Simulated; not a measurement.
CH7BFNSi (`C[SiH](F)BN`). Charge 0, multiplicity 1.

| atom | x (Å) | y (Å) | z (Å) |
| --- | --- | --- | --- |
| C1 | -0.3701 | 0.3681 | 1.9423 |
| Si2 | -0.8377 | 0.0686 | 0.1618 |
| F3 | -1.1483 | 1.5085 | -0.5207 |
| B4 | 0.5983 | -0.8078 | -0.9419 |
| N5 | 1.0873 | -0.1247 | -2.0432 |
| H6 | -1.1678 | 0.8905 | 2.4754 |
| H7 | -0.1946 | -0.5869 | 2.4460 |
| H8 | 0.5434 | 0.9622 | 2.0192 |
| H9 | -2.1237 | -0.6890 | 0.1254 |
| H10 | 1.0586 | -1.8891 | -0.6984 |
| H11 | 0.7501 | 0.7855 | -2.3143 |
| H12 | 1.8044 | -0.4857 | -2.6516 |

(1) List the harmonic frequencies (cm⁻¹, unscaled) at PBE0-D4/def2-TZVP. (Best estimate.)

(2) Is this a minimum?

(3) Give the ideal-gas thermochemistry at 298.15 K and 1 bar (rigid rotor, harmonic oscillator; point group C1, symmetry number 1).

(4) And at 400, 500, 600, 800 and 1000 K?

(5) Rotational constants (cm⁻¹)?

Answers

(1) The calculation gave: 80, 105, 157, 189, 253, 370, 522, 568, 666, 679, 730, 759, 809, 867, 895, 907, 929, 1151, 1273, 1369, 1444, 1450, 1646, 2180, 2588, 3048, 3130, 3139, 3590, 3683.

(2) Yes, all 30 modes are real.

(3) Zero-point energy 234.3 kJ/mol; H(298) − E = 256.6 kJ/mol; entropy 352.7 J/(mol·K), of which translation 165.1, rotation 112.0, vibration 75.6; G(298) − E = 151.4 kJ/mol. Modes under 100 cm⁻¹ are hindered rotations or soft bends, so the harmonic entropy is rough.

(4) 
```
T (K)  H − E (kJ/mol)  S (J/mol/K)  G − E (kJ/mol)
  400           269.8        390.6           113.5
  500           284.9        424.3            72.8
  600           301.8        455.0            28.8
  800           339.5        509.1           -67.8
 1000           381.2        555.5          -174.3
```

(5) 0.1931, 0.08519, 0.06751.

Wall times of runs on this molecule (12 atoms): PBE0-D4/def2-TZVP relaxation, 11 s; PBE0-D4/def2-TZVP vibrational analysis, 54 s. They ran on 4 threads of AMD EPYC 9R45. The hosts were shared, so the times are rough. The program was a development build.
